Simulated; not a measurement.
Consider the ligand exchange at the Si–S bond: `CCS[Si](O)(O)O` + `O[SiH2]F` → `O[Si](O)(O)O[SiH2]F` + `CCS`.

Isolated molecules relaxed with PBE0-D4/def2-TZVP; ΔE leaves out vibrations. CCSD(T)/CBS is the MP2 limit (def2-TZVPP, def2-QZVPP) plus CCSD(T) − MP2 in def2-TZVPP, frozen cores. DFT in def2-TZVPP. Each species was taken in one conformer, which may not be the lowest.

| species | r2SCAN-D4 energy (Eh) |
| --- | --- |
| `CCS[Si](O)(O)O` | -994.54144 |
| `O[SiH2]F` | -466.46153 |
| `O[Si](O)(O)O[SiH2]F` | -983.05000 |
| `CCS` | -477.97801 |

Work out ΔE.

ΔE = (-983.05000) + (-477.97801) − (-994.54144) − (-466.46153) = -0.02504 Eh = -65.7 kJ/mol. CCSD(T)/CBS gives -70.1 kJ/mol.

Largest T1 diagnostic among the species: 0.012.

The D4 term adds +6.5 kJ/mol with B3LYP and +3.5 kJ/mol with PBE0; it sums over pairs of atoms, weighted by their polarisabilities, and B3LYP, whose exchange is more repulsive, gets the larger term. In def2-TZVPP, CCSD(T) changes the Hartree–Fock value by +27.8 kJ/mol (the triples alone add +6.0 kJ/mol) and MP2 changes it by +33.7 kJ/mol. From PBE to PBE0 (25 % exact exchange), in def2-TZVPP and without D4, ΔE moves by −8.3 kJ/mol.

B3LYP here is the variant with VWN-RPA as its local correlation; programs differ in this.

Wall-clock times of runs on species here (6 to 15 atoms): PBE0-D4/def2-TZVPP single point (4 runs), 1.4 to 20 s each on 2 to 4 threads, plus one NVIDIA H100 GPU for 2 of the runs; PBE0-D4/def2-TZVP vibrational analysis (2 runs), 38 to 50 s each on 2 to 4 threads. They ran on AMD EPYC 7R13 or Intel Xeon Platinum 8259CL (where recorded). Some hosts and some GPUs were shared, and the program was a development build.
